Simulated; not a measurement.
A run for the program: U-CCSD(T)/cc-pVDZ on FGaH4O (SMILES O.[F][GaH2]), a point of a bond scan (R = 2.726 Å). The run froze 16 orbitals, filled d shells among them.

Input:
```yaml
crystal:
  periodic: [false, false, false]
  atoms:
    - {symbol: Ga, position_ang: [0.35456496, -0.41925866, -0.04569609]}
    - {symbol: H, position_ang: [0.83268445, -1.77269121, 2.27124886]}
    - {symbol: H, position_ang: [1.26663665, -0.18702205, -1.29555498]}
    - {symbol: F, position_ang: [-1.41404782, -0.28321277, -0.43270988]}
    - {symbol: O, position_ang: [0.03842161, 1.62799176, 0.61154418]}
    - {symbol: H, position_ang: [-0.90847460, 1.59971507, 0.38587673]}
    - {symbol: H, position_ang: [0.44160570, 2.30195500, 0.05002015]}
basis:
  gaussian:
    orbitals: cc-pVDZ
correlation: {method: ccsd_t, electrons: outside_noble_gas}
scf: {omitted_lower_state_checks: [cluster_reference]}
magnetization: {spin_polarized: true, initial_magnetization: 0}
```

Program output:

```
WARN dft: RAYON_NUM_THREADS=1 ignored (pool sized by the plan → 1); use --threads N
Functional definition: HF
these checks for a lower state are left out or cut short: cluster_reference
integrals: 0.09 GiB planned
757 factors; integrals over basis functions are off by at most 1.3e-3 eV
mean field: 0.34 GiB planned
mean field evaluation 1: about -57135.0137 eV, gradient 2.7e1 eV
mean field evaluation 2: about -57135.0457 eV, gradient 2.7e1 eV
mean field evaluation 4: about -57138.1006 eV, gradient 1.8e0 eV
mean field evaluation 8: about -57138.1372 eV, gradient 2.0e-1 eV
mean field evaluation 16: about -57138.3428 eV, gradient 1.4e0 eV
mean field evaluation 32: about -57138.7508 eV, gradient 8.3e-2 eV
mean field -57138.75105199 eV, -2099.8103711241 hartree, gradient 9.9e-6 eV, S^2 0.701432; 3 other end points of the search recorded, 0 dependent functions left out
16 core orbitals not correlated, not the lowest: weight in the atoms' cores, before any rotation towards them, 0.973 or more for the frozen orbitals, at most 0.032 for the correlated occupied ones
reference -57138.75105199 eV, -2099.8103711241 hartree; 10, 10 occupied and 49, 49 virtual orbitals, 757 factors
second order -12.33283640 eV of doubles, -0.00000000 eV of singles
coupled cluster: 0.27 GiB planned
cycle   1  -12.50206678 eV  change   -1.7e-1 eV  update   9.3e-2
cycle   2  -12.81701963 eV  change   -3.1e-1 eV  update   4.4e-2
cycle   3  -12.96611906 eV  change   -1.5e-1 eV  update   3.6e-2
cycle   4  -13.02408342 eV  change   -5.8e-2 eV  update   2.9e-2
cycle   5  -13.13299680 eV  change   -1.1e-1 eV  update   2.4e-2
cycle   6  -13.24092069 eV  change   -1.1e-1 eV  update   1.6e-2
cycle   7  -13.27449971 eV  change   -3.4e-2 eV  update   7.7e-3
cycle   8  -13.28794954 eV  change   -1.3e-2 eV  update   3.0e-3
cycle   9  -13.29357495 eV  change   -5.6e-3 eV  update   1.2e-3
cycle  10  -13.29309960 eV  change    4.8e-4 eV  update   5.3e-4
cycle  11  -13.29277859 eV  change    3.2e-4 eV  update   2.7e-4
cycle  12  -13.29323044 eV  change   -4.5e-4 eV  update   1.2e-4
cycle  13  -13.29323094 eV  change   -5.0e-7 eV  update   5.9e-5
cycle  14  -13.29327242 eV  change   -4.1e-5 eV  update   3.3e-5
cycle  15  -13.29328442 eV  change   -1.2e-5 eV  update   1.4e-5
coupled cluster: 0.27 GiB planned
perturbative correction -0.28901724 eV, -0.0106211876 hartree
Total energy: -57152.33335365 eV, -2100.3095115037 hartree
Checks for a lower state left out: cluster_reference
```

The calculation finished and met its thresholds. Its determinant has ⟨S²⟩ = 0.70, a mixture of spin states.

Cost: around 8 core-seconds (rough).
